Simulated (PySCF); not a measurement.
A geometry optimisation on `C=[CH][GaH2-][CH]1CC1`.

Method: PBE0-D3(BJ)/def2-SVP geometry optimisation, gas phase (PySCF 2.14.0). Start geometry: UFF. A driver script takes a list of jobs; this job's settings line and coordinates (Å) are shown.

Command:
```bash
OMP_NUM_THREADS=1 python probes_run.py task.json out
```

Input:
```
{"job": {"xc": "PBE0", "basis": "def2-SVP", "d3": "d3bj", "grid": 1, "kind": "geom"}, "charge": -1, "multiplicity": 1}
C      2.515504    -0.794065    -0.055388
C      2.214214     0.494033     0.101432
Ga     0.415694     1.057170     0.703413
C     -0.955512     0.408632    -0.617040
C     -1.387860    -1.036738    -0.433458
C     -2.319361     0.089604    -0.027673
H      1.778698    -1.565290     0.144983
H      3.507030    -1.083899    -0.387292
H      2.959843     1.255385    -0.102805
H      0.115478     0.422261     2.152430
H      0.355808     2.663256     0.792418
H     -0.996105     0.751970    -1.672378
H     -1.684948    -1.552913    -1.370816
H     -0.931921    -1.574803     0.424705
H     -2.415516     0.221561     1.071030
H     -3.171047     0.243836    -0.723561
```

Output:
```
step   0  E = -2120.47892397  max force = 0.015904
step   1  E = -2120.48559216  max force = 0.015572
step   2  E = -2120.48834951  max force = 0.009500
step   3  E = -2120.48866125  max force = 0.004547
step   4  E = -2120.48885814  max force = 0.001142
step   5  E = -2120.48888292  max force = 0.000507
step   6  E = -2120.48889089  max force = 0.000261
optimisation converged
```

Energies in Eh; «max force» is the largest Cartesian gradient component in Eh/bohr.

Task: Give the first gradient maximum in eV/Å.

Result: With 1 Eh/bohr = 51.422 eV/Å, 0.818 eV/Å.

In short: final energy -2120.48889 Eh after 6 steps.

Task: Give the final coordinates.

Result: 0.116 Å rms from the input after alignment:
```
atom  x, y, z in Å
C1     2.6423   -0.7744   -0.0868
C2     2.2537    0.4925    0.1205
Ga3    0.4127    1.0982    0.7348
C4    -0.9863    0.3839   -0.5428
C5    -1.4648   -1.0409   -0.4196
C6    -2.3873    0.0892   -0.0697
H7     1.9595   -1.6192    0.0842
H8     3.6494   -1.0558   -0.4388
H9     3.0281    1.2525   -0.0899
H10    0.0506    0.4499    2.1810
H11    0.3931    2.7208    0.7877
H12   -0.9412    0.7400   -1.5817
H13   -1.6898   -1.6193   -1.3250
H14   -1.0613   -1.6518    0.3971
H15   -2.6214    0.2595    0.9884
H16   -3.2372    0.2748   -0.7395
```

Time: 97 s wall. Hardware: x86-64 server, one thread, on a shared host.
Labels such as C1 count atoms from 1, the log's own numbers from 0.
